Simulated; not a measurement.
All-electron atom: Pu III in [Rn] 5f5.25 7p0.75 (fractional occupations, a model configuration). All-electron calculation, scalar-relativistic Kohn-Sham, PBE, spin-unpolarised, spherical densities, point nucleus. Program: a radial shooting solver on a logarithmic mesh with Libxc functionals.

Normalised radial functions P(r) = r R(r), r in bohr:

r              5s       5p
0.00267    0.2661   0.0277
0.003706   0.2932   0.0460
0.005104   0.3012   0.0742
0.007029   0.2760   0.1172
0.009679   0.1998   0.1793
0.01344    0.0547   0.2627
0.0185    -0.1454   0.3520
0.02548   -0.3516   0.4147
0.03509   -0.4507   0.3865
0.04871   -0.2935   0.1857
0.06709    0.1430  -0.1818
0.09239    0.5816  -0.5290
0.1272     0.4944  -0.4828
0.1766    -0.3009   0.1530
0.2432    -0.9018   0.7875
0.3349    -0.2915   0.5121
0.4613     1.0280  -0.6250
0.6403     1.5170  -1.4090
0.8818     0.9068  -1.1103
1.214      0.2624  -0.4441
1.672      0.0346  -0.0896
2.322      0.0016  -0.0074
3.197      0.0000  -0.0002
4.403      0.0000  0.0000
6.063      0.0000  0.0000
8.417      0.0000  0.0000
11.59      0.0000  0.0000

5s: eigenvalue -356.31 eV, 4 radial nodes at r = 0.0148, 0.0613, 0.159, 0.360 bohr, <r> = 0.639 bohr, 90 % of the charge inside 0.901 bohr. 5p: eigenvalue -241.90 eV, 3 radial nodes at r = 0.0580, 0.166, 0.392 bohr, <r> = 0.721 bohr, 90 % of the charge inside 1.02 bohr.

Run time: the calculation behind this took 0.28 s of wall time on one thread (processor not recorded).
